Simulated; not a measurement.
**Loss of CH4: B(CH3)(OH)2 → B(OH)O + CH4**

Species: B(CH3)(OH)2 (methylboronic acid), singlet; B(OH)O (oxoborinic acid), singlet; CH4 `C`, singlet. 

Shapes, held fixed at every level: PBE0-D4/def2-TZVP. Flexible molecules stand in one conformer, not always the lowest. Programs: an electronic-structure code. The zero-point and thermal change to 298 K, harmonic and unscaled (PBE0-D4/def2-TZVP), is -9.4 kJ/mol.

Question: Estimate ΔH(298 K) of this reaction.

Answer: The highest level, CCSD(T)/CBS estimate, gives ΔH(298 K) = +84.6 kJ/mol; the levels span +69.1 to +95.3. The column of differences is taken from that level and isn't an error. No measured value is set beside it here. The CBS estimate extrapolates MP2 from def2-TZVPP and def2-QZVPP and adds CCSD(T) − MP2 in the triple-zeta set, cores frozen.

```tsv
level	kind	ΔH(298 K) (kJ/mol)	less CCSD(T)/CBS estimate
PBE-D4/def2-TZVPP	GGA	+81.1	-3.5
BHLYP-D4/def2-TZVPP	global hybrid	+88.9	+4.3
PBE0-D4/def2-TZVPP	global hybrid	+95.3	+10.7
wB97X-V/def2-TZVPP	range-separated hybrid	+90.7	+6.1
B2PLYP/def2-TZVPP	double hybrid	+69.1	-15.5
CCSD(T)/def2-TZVPP	coupled cluster or CI	+83.2	-1.4
CCSD/def2-TZVPP	coupled cluster or CI	+84.8	+0.2
CCSD(T)/CBS estimate	coupled cluster or CI	+84.6	0.0
```

Timing: 21 of the runs behind this (inputs of 4 to 9 atoms) needed 0.25 s to 3.3 min of wall time each (median 1.7 s), on 2 threads (processor not recorded), plus one NVIDIA H100 GPU for one of the runs. Some GPUs were shared, so the times are rough. The program was a development build.
